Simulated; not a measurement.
Ionisation ladder of vanadium, from V12+ to V15+. Each ion is in the ground configuration listed by NIST, and IE = E(next ion) - E(this ion). All-electron calculation, non-relativistic Kohn-Sham, r2SCAN, spin-polarised, spherical densities, point nucleus; open shells are filled with parallel spins first; meta-GGA in the generalised Kohn-Sham scheme. Program: a radial shooting solver on a logarithmic mesh with Libxc functionals.

species  configuration  E (hartree)  IE, Delta-SCF (eV)  IE, NIST (eV)       kind  error (eV)
V12+          [Ne] 3s1   -884.70654              334.01         336.27  semi-emp.        -2.3
V13+              [Ne]   -872.43206              900.08          896.0       exp.        +4.1
V14+      [He] 2s2 2p5   -839.35491              977.53            977  semi-emp.        +0.3
V15+      [He] 2s2 2p4   -803.43144              1054.0           1063  semi-emp.        -8.9

Reference values: NIST Atomic Spectra Database (exp. = measured, semi-emp. = semi-empirical, theory = theoretical value adopted there). Errors are taken from the NIST values before rounding. The ionisation energy per charge of the ion left behind rises most, in proportion, at V13+ ([Ne]), from 25.693 to 64.291 eV. Against the entries that are not theoretical the mean signed error is -0.3 % and the largest -0.8 %. Open shells are spherical and high-spin; term and fine-structure splittings are not resolved.

Time and hardware: 5 timed runs behind this took 0.04 to 2.5 s of wall time each (median 0.04 s), on one thread (processor not recorded).
